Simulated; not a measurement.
The same molecule with X = B, Ga, In. PBE0-D4/def2-TZVP geometries, multiplicity 1. Each molecule was computed in one conformer, which needn't be the lowest.

Elements past krypton have def2 core potentials. Scalar relativity is left out up to krypton.

| X | molecule | mean X–N bond length / Å | HOMO energy (PBE0/def2-TZVPP) / eV | LUMO energy (ωB97M-V/def2-TZVPP) / eV | LUMO energy (PBE/def2-TZVPP) / eV |
| --- | --- | --- | --- | --- | --- |
| B | `CNB(NC)NC` | 1.428 | -6.05 | 2.35 | 0.26 |
| Ga | `C[NH][Ga]([NH]C)[NH]C` | 1.820 | -6.04 | 1.99 | -0.47 |

(1) Give the row for X = In, `C[NH][In]([NH]C)[NH]C`. (Best estimate.)

Answers

(1) The calculation gave: 
| X | molecule | mean X–N bond length / Å | HOMO energy (PBE0/def2-TZVPP) / eV | LUMO energy (ωB97M-V/def2-TZVPP) / eV | LUMO energy (PBE/def2-TZVPP) / eV |
| --- | --- | --- | --- | --- | --- |
| In | `C[NH][In]([NH]C)[NH]C` | 2.018 | -5.99 | 0.93 | -1.45 |

From B to In the mean X–N bond length rises at each step, by 0.590 Å in all; the HOMO energy (PBE0/def2-TZVPP) rises at each step, by 0.06 eV in all; the LUMO energy (ωB97M-V/def2-TZVPP) falls at each step, by 1.42 eV in all; the LUMO energy (PBE/def2-TZVPP) falls at each step, by 1.71 eV in all. Bonds lengthen as the atom grows down the group.

Positive LUMOs are unbound, so they and the gaps depend on the basis.

Wall times of runs on species here (19 atoms): PBE0-D4/def2-TZVPP single point (3 runs), 2.3 to 8 s each; B97M-V/def2-TZVPP single point (3 runs), 3.6 to 11 s each; wB97M-V/def2-TZVPP single point (3 runs), 8.5 to 11 s each; PBE0-D4/def2-TZVP relaxation (3 runs), 21 to 50 s each. They ran on one NVIDIA H100 GPU, with 2 threads of AMD EPYC 7R13. The hosts and some GPUs were shared with other jobs. The program was a development build.
